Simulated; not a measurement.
**Reading a saddle point**

A first-order saddle point of GeNH7O, singlet, PBE0-D4/def2-TZVP, with one imaginary mode of 708i cm⁻¹:

```
10
angstrom
Ge -0.4292 0.3368 -0.7910
O 0.0458 1.0747 1.1897
H -0.5123 -0.6038 -2.0602
H -1.9108 0.4322 -0.3828
H 0.3345 1.5582 -1.3117
H 0.5497 -0.1869 1.0888
N 0.6973 -0.9575 0.2453
H -0.6988 1.2831 1.7562
H 0.2813 -1.8716 0.3667
H 1.6424 -1.0652 -0.1012
```

Basis: def2-TZVPP and def2-QZVPP; cores frozen in the correlated methods. Filled d shells of the heavier atoms are correlated. The def2 sets are not built for correlating such inner shells, so the correlated values are less sure here. Extrapolation: Hartree–Fock as exp(−7.88 √X), correlation as X^−2.97.

Task: Which contacts change along the imaginary mode, and what lies on either side? (A judgement: the text doesn't fix the answer.)

Result: By the calculation: The step is GeH₄O ([OH][GeH3]) + NH₃ → GeNH₅ ([NH2][GeH3]) + H₂O, with the molecules in contact on both sides. Shortening one way: Ge1–N7, O2–H6; lengthening the same way: Ge1–O2, H6–N7.
```
  pair  one side (Å)  saddle (Å)  other side (Å)
Ge1–N7          3.05        2.00            1.86
 O2–H6          2.21        1.36            0.98
Ge1–O2          1.80        2.17            3.62
 H6–N7          1.01        1.15            1.94
```

Task: Which side is lower, and how far does the saddle lie above each? (An estimate is asked for; the value comes from the calculation.)

Result: Computed: The side with Ge1–O2, H6–N7 short is lower by 11.1 kJ/mol; the saddle lies 131.1 kJ/mol above it and 120.0 kJ/mol above the other (CCSD(T) at an estimated basis limit (MP2 extrapolated from triple and quadruple zeta, plus CCSD(T) − MP2 in triple zeta); electronic energies).

T1 diagnostic: at most 0.012.

Labels in which every atom is bracketed show which atoms are joined, not bond orders.

For scale, one of the runs: CCSD(T)/def2-TZVPP, 208 basis functions (an equivalent command: `dft run in.yaml --threads 4`). The run took 78 s on 4 CPU threads (shared host), with 2.9 GiB of host memory at its peak.
